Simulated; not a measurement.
Program: an electronic-structure code.

The input (input.yaml):

```yaml
crystal:
  lattice:
    - [11.1, 0.0, 0.0]
    - [-5.55, 9.612882, 0.0]
    - [0.0, 0.0, 14.9]
  atoms:
    - { symbol: Sn, position: [-0.00010011, -0.00281705, 0.15790074] }
    - { symbol: S, position: [0.22213199, 0.10826327, 0.25546717] }
    - { symbol: S, position: [0.11097262, 0.21937864, 0.0602946] }
    - { symbol: Sn, position: [-9.47e-05, 0.33051171, 0.15791819] }
    - { symbol: S, position: [0.22214481, 0.44163227, 0.25545221] }
    - { symbol: S, position: [0.1109971, 0.55271264, 0.06027357] }
    - { symbol: Sn, position: [-0.00015144, 0.66381877, 0.15779883] }
    - { symbol: S, position: [0.22208715, 0.77494379, 0.25538179] }
    - { symbol: S, position: [0.11096427, 0.88607623, 0.06025111] }
    - { symbol: Sn, position: [0.33319555, -0.00282833, 0.15782908] }
    - { symbol: S, position: [0.55540886, 0.1082786, 0.25543969] }
    - { symbol: S, position: [0.44431449, 0.21937964, 0.06024408] }
    - { symbol: Sn, position: [0.33320397, 0.33049202, 0.15785259] }
    - { symbol: S, position: [0.55545268, 0.44161483, 0.25541161] }
    - { symbol: S, position: [0.44433432, 0.55269987, 0.06022789] }
    - { symbol: Sn, position: [0.33324721, 0.66378627, 0.15783749] }
    - { symbol: S, position: [0.55542962, 0.7749145, 0.25544109] }
    - { symbol: S, position: [0.44433568, 0.88605522, 0.06027981] }
    - { symbol: Sn, position: [0.66654986, -0.00284781, 0.15789115] }
    - { symbol: S, position: [0.88875959, 0.1082684, 0.25548166] }
    - { symbol: S, position: [0.77767603, 0.21938691, 0.06030397] }
    - { symbol: Sn, position: [0.66654099, 0.33051323, 0.15782084] }
    - { symbol: S, position: [0.88875243, 0.4416508, 0.25543202] }
    - { symbol: S, position: [0.77764785, 0.55272784, 0.06021771] }
    - { symbol: Sn, position: [0.66653777, 0.66382792, 0.15782558] }
    - { symbol: S, position: [0.88876831, 0.77490396, 0.25543665] }
    - { symbol: S, position: [0.77768705, 0.88607399, 0.06028882] }
    - { symbol: "N", position: [0.2315392, 0.8088619, 0.52155904] }
    - { symbol: "N", position: [0.21311081, 0.89715839, 0.52717941] }
basis:
  ecutwfc: 420.0
kpoints:
  mp_grid: { grid: [2, 2, 1] }
hamiltonian:
  xc: pbesol
scf:
  occupations: { method: gaussian, width: 0.02 }
  lower_state_search: "off"
  max_iter: 92
neb:
  images: 5
  f_tol: 0.05
  initial_path: linear
  max_iterations: 8
  final_atoms:
    - { symbol: Sn, position: [-0.00011681, -0.00284781, 0.15789115] }
    - { symbol: S, position: [0.22209292, 0.1082684, 0.25548166] }
    - { symbol: S, position: [0.11100936, 0.21938691, 0.06030397] }
    - { symbol: Sn, position: [-0.00012568, 0.33051323, 0.15782084] }
    - { symbol: S, position: [0.22208576, 0.4416508, 0.25543202] }
    - { symbol: S, position: [0.11098118, 0.55272784, 0.06021771] }
    - { symbol: Sn, position: [-0.0001289, 0.66382792, 0.15782558] }
    - { symbol: S, position: [0.22210164, 0.77490396, 0.25543665] }
    - { symbol: S, position: [0.11102038, 0.88607399, 0.06028882] }
    - { symbol: Sn, position: [0.33323322, -0.00281705, 0.15790074] }
    - { symbol: S, position: [0.55546532, 0.10826327, 0.25546717] }
    - { symbol: S, position: [0.44430595, 0.21937864, 0.0602946] }
    - { symbol: Sn, position: [0.33323863, 0.33051171, 0.15791819] }
    - { symbol: S, position: [0.55547814, 0.44163227, 0.25545221] }
    - { symbol: S, position: [0.44433043, 0.55271264, 0.06027357] }
    - { symbol: Sn, position: [0.33318189, 0.66381877, 0.15779883] }
    - { symbol: S, position: [0.55542048, 0.77494379, 0.25538179] }
    - { symbol: S, position: [0.4442976, 0.88607623, 0.06025111] }
    - { symbol: Sn, position: [0.66652888, -0.00282833, 0.15782908] }
    - { symbol: S, position: [0.88874219, 0.1082786, 0.25543969] }
    - { symbol: S, position: [0.77764782, 0.21937964, 0.06024408] }
    - { symbol: Sn, position: [0.6665373, 0.33049202, 0.15785259] }
    - { symbol: S, position: [0.88878601, 0.44161483, 0.25541161] }
    - { symbol: S, position: [0.77766765, 0.55269987, 0.06022789] }
    - { symbol: Sn, position: [0.66658054, 0.66378627, 0.15783749] }
    - { symbol: S, position: [0.88876295, 0.7749145, 0.25544109] }
    - { symbol: S, position: [0.77766901, 0.88605522, 0.06027981] }
    - { symbol: "N", position: [0.56487253, 0.8088619, 0.52155904] }
  order_check: true
```

Command:

```bash
$ dft run input.yaml --threads 4 --pin off --max-ram 10240MiB --backend cpu --events-out ev --progress --plain --runs-dir out
```

Question: What does the program answer?

Answer: The program refused the input.

```
Error: invalid value for `neb.final_atoms`: lists 28 atoms but crystal.atoms has 29 — the final endpoint must contain the same atoms in the same order
```

Time and hardware: the PBEsol path search behind this (29 atoms in its input) lasted 0.02 s of wall time on 4 threads of Intel Xeon Platinum 8488C (Sapphire Rapids). The host was shared with other jobs. The program was a development build.
